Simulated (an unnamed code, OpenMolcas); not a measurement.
The atomisation energy (no zero-point term) down a group: N to As

Gas-phase molecules, one atom swapped for its congeners: C4H11N (tert-butylamine) `CC(C)(C)N`; C4H11P (tert-butylphosphine) `CC(C)(C)P`; C4H11As (tert-butylarsine) `CC(C)(C)[AsH2]`. All are singlets with charge 0.

Shapes, held fixed at every level: PBE0-D4/def2-TZVP. Flexible molecules stand in one conformer, not always the lowest. Programs: unnamed code, OpenMolcas 26.06. A level may come from different programs for different species; with the same settings they agree closely. Values in eV.

| level | C4H11N | C4H11As |
| --- | --- | --- |
| BLYP/6-31G* (spherical functions) | 63.09 | 59.97 |
| revPBE/6-31G* (spherical functions) | 62.72 | 59.58 |
| PBE0/6-31G* (spherical functions) | 63.93 | 60.85 |
| wB97X/6-31G* (spherical functions) | 63.87 | 61.10 |
| CCSD/6-31G* (spherical functions) | 57.64 | 54.66 |
| CCSD(T)/6-31G* (spherical functions) | 58.07 | 55.12 |

Estimate the column for C4H11P from its neighbours.

The mean of the neighbours at CCSD(T)/6-31G* (spherical functions) is 56.59 eV, against 56.02 from the run: the member lies nearer As. All rows: BLYP/6-31G* (spherical functions) 60.78; revPBE/6-31G* (spherical functions) 60.47; PBE0/6-31G* (spherical functions) 61.76; wB97X/6-31G* (spherical functions) 61.86; CCSD/6-31G* (spherical functions) 55.58; CCSD(T)/6-31G* (spherical functions) 56.02 eV. At CCSD(T)/6-31G* (spherical functions) the atomisation energy falls at every step, from 58.07 to 55.12 eV. Every level shows the same order. Relativity is left out for As. Outer-core shells of As are correlated, in sets that cover them unevenly. Spin-orbit coupling, which grows down the group, is left out (summed over each molecule's free atoms 0.01, 0.01, 0.01 eV). Coupled cluster in double- or triple-zeta sets underbinds by a few per cent against its basis-set limit. CCSD also lacks the triples, which bind further.

Wall time of the runs: unnamed code (75 runs), 0.02 s to 4.7 min each. They ran on one thread of various AMD EPYC, Arm Neoverse and Intel Xeon processors. The hosts were shared with other jobs. The unnamed code was a development build.
